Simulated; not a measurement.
Exchange energies: the exact (Fock) value of the Kohn-Sham orbitals and density-functional approximations, in hartree. Species: O4+ [He] 2s2; Fr [Rn] 7s1; Os40+ [Kr]; Mo+ [Kr] 4d5. All-electron calculation, non-relativistic Kohn-Sham, r2SCAN, spin-polarised, spherical densities, point nucleus; meta-GGA in the generalised Kohn-Sham scheme. Program: a radial shooting solver on a logarithmic mesh with Libxc functionals. Every spin shell is full or empty, so the densities are truly spherical. Functionals are evaluated on that one density, not self-consistently.

| functional | O4+ | Fr | Os40+ | Mo+ |
|---|---|---|---|---|
| exact | -5.95112 | -394.372 | -246.915 | -119.755 |
| LDA | -5.1934 | -379.72 | -235.01 | -113.49 |
| PBE | -5.8927 | -392.84 | -245.86 | -119.22 |
| revPBE | -5.9643 | -393.15 | -246.27 | -119.42 |
| PW86 | -5.9921 | -392.54 | -246.34 | -119.64 |
| WC | -5.7715 | -391.81 | -244.81 | -118.63 |
| G96 | -5.9423 | -396.02 | -247.92 | -120.14 |
| APBE | -5.9854 | -395.08 | -247.64 | -120.17 |
| TASK | -5.7770 | -387.27 | -241.57 | -116.95 |

Cost: 4 timed runs behind this took 0.22 to 0.57 s of wall time each, on one thread (processor not recorded).
